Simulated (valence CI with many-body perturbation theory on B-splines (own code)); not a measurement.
## Ds104+: E2, M1 decay

Method: configuration interaction combined with many-body perturbation theory (CI+MBPT): four valence electrons over a frozen Dirac-Fock core [He], a basis of 11 s, 11 p, 10 d, 8 f, 5 g, 2 h functions for each j, with the one-electron correlation potential Σ1 (screened to all orders), the two-electron term Σ2, the three-electron term Σ3, Breit, model QED; selected single and double excitations, second order for the rest, scaled by the run's own slope (own B-spline code, finite nucleus).

The last digits are not significant, and no measured levels were compared; by estimate large intervals hold to a few tenths of a per cent, small ones and those within an open d or f shell to about a per cent. Among the levels kept, up to 1600 cm⁻¹ of a level comes from second order outside the variational space, and about a tenth of that is noise between levels of different J, which matters for small intervals.

Lines 51 to 70 of 70 in falling wavelength, among levels below 42650 eV, chosen from the decays that carry over 1 % of a level's rate. Wavelengths and rates use the calculated energies. Electric multipoles are in the length gauge, E1 and E2 with the static RPA response of the core. Weak lines are less certain than strong ones. Lines between different terms over intervals too small for the method are left out, as are lines whose strength nearly cancels. The highest levels of a list are the least certain.

Levels are named by their leading jj configuration (3d3/2^4 stands for four electrons in 3d with j = 3/2), which in mixed levels can hold well under half, so a name can repeat and another be missing.

| λ vac (Å) | Upper | Lower | Type | A (s⁻¹) | Branch % |
| --- | --- | --- | --- | --- | --- |
| 0.4104 | (2s^2 2p1/2 4f7/2) J=4 | (2s^2 2p1/2 2p3/2) J=2 | E2 | 7.30e+13 | 4.2 |
| 0.4103 | (2s^2 2p1/2 4f7/2) J=3 | (2s^2 2p1/2 2p3/2) J=1 | E2 | 6.33e+13 | 3.6 |
| 0.3864 | (2s^2 2p1/2 3p3/2) J=2 | (2s^2 2p1/2^2) J=0 | E2 | 1.66e+13 | 10.7 |
| 0.3863 | (2s^2 2p1/2 3p3/2) J=1 | (2s^2 2p1/2^2) J=0 | M1 | 3.91e+12 | 2.7 |
| 0.3846 | (2s^2 2p3/2 3p3/2) J=3 | (2s^2 2p1/2 2p3/2) J=2 | E2 | 8.37e+12 | 4.5 |
| 0.3846 | (2s^2 2p3/2 3p3/2) J=3 | (2s^2 2p1/2 2p3/2) J=2 | M1 | 3.01e+12 | 1.6 |
| 0.3846 | (2s^2 2p3/2 3p3/2) J=1 | (2s^2 2p1/2 2p3/2) J=2 | E2 | 1.85e+13 | 9.8 |
| 0.3845 | (2s^2 2p3/2 3p3/2) J=3 | (2s^2 2p1/2 2p3/2) J=1 | E2 | 1.25e+13 | 6.6 |
| 0.3845 | (2s^2 2p3/2 3p3/2) J=1 | (2s^2 2p1/2 2p3/2) J=1 | M1 | 2.51e+12 | 1.3 |
| 0.3845 | (2s^2 2p3/2 3p3/2) J=1 | (2s^2 2p1/2 2p3/2) J=1 | E2 | 2.10e+12 | 1.1 |
| 0.3839 | (2s^2 2p3/2 3p3/2) J=2 | (2s^2 2p1/2 2p3/2) J=2 | E2 | 1.47e+13 | 7.7 |
| 0.3838 | (2s^2 2p3/2 3p3/2) J=2 | (2s^2 2p1/2 2p3/2) J=1 | E2 | 6.37e+12 | 3.4 |
| 0.3833 | (2s^2 2p3/2 3p3/2) J=0 | (2s^2 2p1/2 2p3/2) J=2 | E2 | 2.07e+13 | 9.4 |
| 0.3832 | (2s^2 2p3/2 3p3/2) J=0 | (2s^2 2p1/2 2p3/2) J=1 | M1 | 2.92e+12 | 1.3 |
| 0.3789 | (2s 2p1/2^2 3d3/2) J=2 | (2s^2 2p1/2^2) J=0 | E2 | 1.38e+14 | 8.8 |
| 0.3716 | (2s 2p1/2^2 3d5/2) J=2 | (2s^2 2p1/2^2) J=0 | E2 | 2.26e+14 | 2.8 |
| 0.3107 | (2s^2 2p1/2 4p3/2) J=2 | (2s^2 2p1/2^2) J=0 | E2 | 7.80e+12 | 3.3 |
| 0.3081 | (2s^2 2p1/2 4f5/2) J=2 | (2s^2 2p1/2^2) J=0 | E2 | 6.52e+13 | 3.5 |
| 0.3064 | (2s 2p1/2^2 4d3/2) J=2 | (2s^2 2p1/2^2) J=0 | E2 | 3.23e+13 | 4.1 |
| 0.3043 | (2s 2p1/2^2 4d5/2) J=2 | (2s^2 2p1/2^2) J=0 | E2 | 6.55e+13 | 1.9 |

The run behind this took 2 min of wall time on one thread of Arm Neoverse V2. The host was shared with other jobs.
